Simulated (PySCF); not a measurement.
Species: C8H11N.
Numbering: `[CH3:1][CH2:2][c:3]1[cH:4][cH:5][cH:6][cH:7][c:8]1[NH2:9]`

Geometry (PBE0-D3(BJ)/def2-SVP, Å), atoms numbered from 1 in this order:
```
atom  x, y, z in Å
C1     2.6196    0.5088   -0.1534
C2     1.3503    0.8675   -0.9262
C3     0.1263    0.1375   -0.4411
C4    -0.3256   -1.0128   -1.0897
C5    -1.4433   -1.7208   -0.6519
C6    -2.1301   -1.2627    0.4705
C7    -1.7006   -0.1222    1.1396
C8    -0.5730    0.5903    0.7013
N9    -0.1910    1.7537    1.3479
H10    2.8383   -0.5658   -0.2447
H11    3.4913    1.0683   -0.5270
H12    2.5207    0.7220    0.9234
H13    1.5019    0.6418   -1.9933
H14    1.1741    1.9566   -0.8739
H15    0.2197   -1.3568   -1.9739
H16   -1.7748   -2.6155   -1.1827
H17   -3.0110   -1.7977    0.8341
H18   -2.2445    0.2333    2.0197
H19   -0.5682    1.8826    2.2774
H20    0.7836    2.0127    1.2821
```

Probes without a nucleus sit at each ring's centroid and 1 Å off its mean plane on both sides; NICS is minus the shielding there, NICSzz its component along the normal. Level: GIAO CAM-B3LYP/pcSseg-1 (PySCF, non-relativistic, gas phase) on the PBE0-D3(BJ)/def2-SVP geometry, one conformer.

Ring bond lengths (Å): C3–C4 1.396, C4–C5 1.394, C5–C6 1.393, C6–C7 1.390, C7–C8 1.404, C8–C3 1.414.

Q: Give the NICS values of each ring in ppm.

A: 
```tsv
ring	type	NICS(0)	NICS(1), two faces	NICS(1)zz, two faces	rms pucker (Å)	centre to ring atoms, mean (Å)
C3–C4–C5–C6–C7–C8	6-membered carbocycle; formal bonds all aromatic	-8.8	-10.5 / -10.6	-25.5 / -25.3	0.00	1.40
```

Q: What can be read from them?

A: 
- C3–C4–C5–C6–C7–C8: mean NICS(1)zz -25.4 ppm, shielded. For a flat ring without four-coordinate atoms the NICS criterion counts such a value as aromatic.

Q: How equal are the bonds by HOMA? HOMA = 1 − mean of α(R − Ropt)² over the ring bonds, with Krygowski's 1993 parameters (CC: Ropt 1.388 Å, α 257.7 Å⁻²).

A: 
- C3–C4–C5–C6–C7–C8: HOMA 0.95 = 1 − EN − GEO, with mean bond length 1.398 Å, EN = α(Ropt − mean)² = 0.028 and GEO = α × variance = 0.017. The geometric and the magnetic index point the same way.

Q: What is the mean of the two in-plane components of NICS at the first NICS(1) probe listed for ring C3–C4–C5–C6–C7–C8, 1 Å off the ring?

A: The isotropic value is a third of the trace: (3 × -10.5 − (-25.5))/2 = -3.0 ppm.

Q: How shielded are the nuclei of the rings and their hydrogens (means over atoms taken as equivalent)?

A: 
```csv
atoms,environment,σ isotropic (ppm),"principal values of the symmetric part, first atom (ppm)"
C3,substituted aromatic carbon,48.7,"-34.1, 13.9, 166.4"
C4,aromatic CH carbon,42.8,"-66.8, 40.5, 154.8"
C5,aromatic CH carbon,56.8,"-52.2, 51.3, 171.4"
C6,aromatic CH carbon,45.0,"-70.1, 34.6, 170.7"
C7,aromatic CH carbon,61.9,"-31.3, 60.5, 156.3"
C8,aromatic carbon bearing nitrogen,28.1,"-68.8, 4.1, 149.0"
H15,aromatic hydrogen,24.23,"20.6, 23.3, 28.8"
H16,aromatic hydrogen,24.60,"21.3, 25.7, 26.8"
H17,aromatic hydrogen,24.21,"21.0, 25.0, 26.6"
H18,aromatic hydrogen,24.79,"20.9, 24.7, 28.7"
```

Q: How do the values depend on the level or the medium?

A: 
```json
{"level": "CAM-B3LYP/pcSseg-1, gas", "NICS(0), C3–C4–C5–C6–C7–C8": "-8.8", "mean NICS(1)zz, C3–C4–C5–C6–C7–C8": "-25.4"}
{"level": "PBE0/pcSseg-1, gas", "NICS(0), C3–C4–C5–C6–C7–C8": "-8.7", "mean NICS(1)zz, C3–C4–C5–C6–C7–C8": "-25.1"}
```

The geometry is the same throughout.

Wall time of the runs with 20 atoms in the input: PBE0/pcSseg-1 NMR shielding, 57 s; CAM-B3LYP/pcSseg-1 NMR shielding, 70 s. They ran on one thread (processor not recorded). The times give a sense of scale, and aren't a controlled comparison.
